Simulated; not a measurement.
The numbers below are computed, except where a source is named.
All-electron atom: the neptunium ion Np66+ in [Ne] 3s1.5 3p6 3d9 4s0.5 (fractional occupations, a model configuration).

Code: a radial shooting solver on a logarithmic mesh with Libxc functionals. Model: scalar-relativistic Kohn-Sham, PBE, spin-polarised, spherical densities, finite nucleus; open shells are filled with parallel spins first (spin-orbit coupling, left out, can overturn this in heavy ions); Fermi nuclear charge, rms radius 5.7436 fm.

Energy parts (hartree):
part                       energy
total                 -24579.0294
kinetic                29607.4452
electron-nucleus      -57325.9609
Hartree                 3448.4968
exchange-correlation    -309.0105

Orbitals (lengths in bohr, moments of r in powers of bohr):
| orbital | occ. | eigenvalue (hartree) | <r^2> |
|---|---|---|---|
| 1s up | 1 | -4539.551 | 0.0002539 |
| 1s down | 1 | -4539.407 | 0.0002539 |
| 2s up | 1 | -982.7806 | 0.003765 |
| 2s down | 1 | -982.4987 | 0.003764 |
| 2p up | 3 | -842.0416 | 0.003374 |
| 2p down | 3 | -841.7897 | 0.003373 |
| 3s up | 1 | -358.7777 | 0.02304 |
| 3s down | 0.5 | -358.3444 | 0.02305 |
| 3p up | 3 | -319.1126 | 0.02434 |
| 3p down | 3 | -318.6923 | 0.02436 |
| 3d up | 5 | -287.5306 | 0.01984 |
| 3d down | 4 | -287.0826 | 0.01985 |
| 4s up | 0.5 | -181.2258 | 0.08600 |
| 4s down | 0 | -180.9080 | 0.08595 |

The highest occupied level is 4s up at -4931.4 eV. The density falls to 0.001 e/bohr^3 at r = 0.63 bohr. Spin moment in Bohr magnetons: 2. The spin density at the nucleus is 80935 e/bohr^3 (1s 233, 2s -86, 3s 59559, 4s 21229).

Time and hardware: the calculation behind this took 0.13 s of wall time on one thread (processor not recorded).
